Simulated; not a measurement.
C₂H₉AlSi⁺, that is AlMe2(SiH3) with one electron fewer. Total charge 1; doublet. Geometry PBE0-D4/def2-SVP, that of the neutral singlet; atoms count from 1.

```xyz
13

Al    0.135    0.048   -0.135
C     0.127    1.916   -0.729
H     0.983    2.168   -1.377
H     0.125    2.615    0.125
H    -0.794    2.132   -1.299
C     1.389   -1.238   -0.917
H     2.429   -0.937   -0.697
H     1.300   -1.246   -2.018
H     1.259   -2.271   -0.560
Si   -1.465   -0.663    1.601
H    -2.410   -1.715    1.093
H    -2.312    0.460    2.126
H    -0.766   -1.268    2.786
```

Problem. Estimate the Mulliken populations from the PBE0/def2-TZVP orbitals of the program.

Solution. 
| atom | charge (e) | spin (α − β) |
| --- | --- | --- |
| Al1 | 0.62 | 0.17 |
| C2 | -0.54 | 0.13 |
| H3 | 0.20 | 0.02 |
| H4 | 0.19 | 0.00 |
| H5 | 0.19 | 0.00 |
| C6 | -0.54 | 0.13 |
| H7 | 0.20 | 0.01 |
| H8 | 0.20 | 0.01 |
| H9 | 0.19 | -0.01 |
| Si10 | 0.01 | 0.45 |
| H11 | 0.10 | 0.03 |
| H12 | 0.10 | 0.03 |
| H13 | 0.10 | 0.03 |
Mulliken values and Mayer orders depend strongly on the basis.

Problem. Where does the spin sit?

Solution. Summed by element: Al 0.17, C 0.26, H 0.12, Si 0.45, of 1 unpaired in all. Largest on single atoms: Si10 0.45, Al1 0.17, C6 0.13.

Problem. And the Mayer bond orders between bonded heavy atoms (over 0.3)?

Solution. Al1–C2 1.03 (1.96 Å); Al1–C6 1.03 (1.96 Å); Al1–Si10 0.56 (2.47 Å).
